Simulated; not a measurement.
cis-Cr(acnac)2 (C₁₀H₁₆CrN₂O₂). The state is a quintet with charge 0. Geometry PBE-D4/def2-SVP; atoms count from 1.

Cartesian coordinates in Å:
```
C 0.765 1.228 2.634
C 1.311 1.017 4.028
C 0.401 2.521 2.208
C -0.119 2.825 0.924
C -0.468 4.263 0.606
C 0.216 -2.918 -0.683
C 0.598 -4.309 -0.228
C -0.284 -2.715 -1.984
C -0.673 -1.455 -2.505
C -1.199 -1.389 -3.924
Cr 0.034 -0.059 0.068
N -0.316 1.903 -0.020
N -0.601 -0.323 -1.804
O 0.673 0.166 1.914
O 0.384 -1.990 0.191
H 1.378 1.953 4.612
H 0.667 0.294 4.570
H 2.317 0.553 3.964
H 0.526 3.351 2.916
H -0.272 4.940 1.458
H -1.541 4.352 0.333
H 0.122 4.623 -0.264
H -0.699 2.317 -0.880
H 0.459 -5.074 -1.014
H 1.657 -4.311 0.103
H -0.008 -4.585 0.660
H -0.380 -3.590 -2.642
H -1.189 -2.376 -4.420
H -0.589 -0.689 -4.533
H -2.242 -1.007 -3.934
H -0.927 0.484 -2.353
```

Single mean-field runs in def2-TZVP are fitted with def2-universal-jkfit. Another isomer (quintet) lies 0.13 eV lower at PBE0-D4/def2-TZVP; other spin states weren't run for this one.

Q: Estimate the Mulliken populations of the heavy atoms from the PBE0/def2-TZVP orbitals of the program.

A: 
| atom | charge (e) | spin (α − β) | d electrons |
| --- | --- | --- | --- |
| C1 | 0.42 | 0.03 | – |
| C2 | -0.38 | -0.01 | – |
| C3 | -0.47 | 0.01 | – |
| C4 | 0.32 | 0.05 | – |
| C5 | -0.42 | 0.00 | – |
| C6 | 0.42 | 0.03 | – |
| C7 | -0.38 | -0.01 | – |
| C8 | -0.47 | 0.01 | – |
| C9 | 0.32 | 0.05 | – |
| C10 | -0.42 | 0.00 | – |
| Cr11 | 0.69 | 4.12 | 4.54 |
| N12 | -0.47 | -0.11 | – |
| N13 | -0.47 | -0.11 | – |
| O14 | -0.47 | -0.04 | – |
| O15 | -0.47 | -0.04 | – |
Mulliken values depend strongly on the basis.

Q: Where does the spin sit?

A: Summed by element: C 0.15, Cr 4.12, N -0.23, O -0.07, H 0.03, of 4 unpaired in all. Largest on single atoms: Cr11 4.12, N12 -0.11, N13 -0.11.

Q: And the Mayer bond orders between heavy atoms (over 0.3)?

A: Cr11–N12 0.53 (2.00 Å); Cr11–N13 0.53 (2.00 Å); Cr11–O14 0.54 (1.97 Å); Cr11–O15 0.54 (1.97 Å); C1–C2 0.98 (1.51 Å); C1–C3 1.42 (1.41 Å); C1–O14 1.33 (1.29 Å); C3–C4 1.38 (1.42 Å); C4–C5 0.94 (1.51 Å); C4–N12 1.48 (1.33 Å); C6–C7 0.98 (1.51 Å); C6–C8 1.42 (1.41 Å); C6–O15 1.33 (1.29 Å); C8–C9 1.38 (1.42 Å); C9–C10 0.94 (1.51 Å); C9–N13 1.48 (1.33 Å).
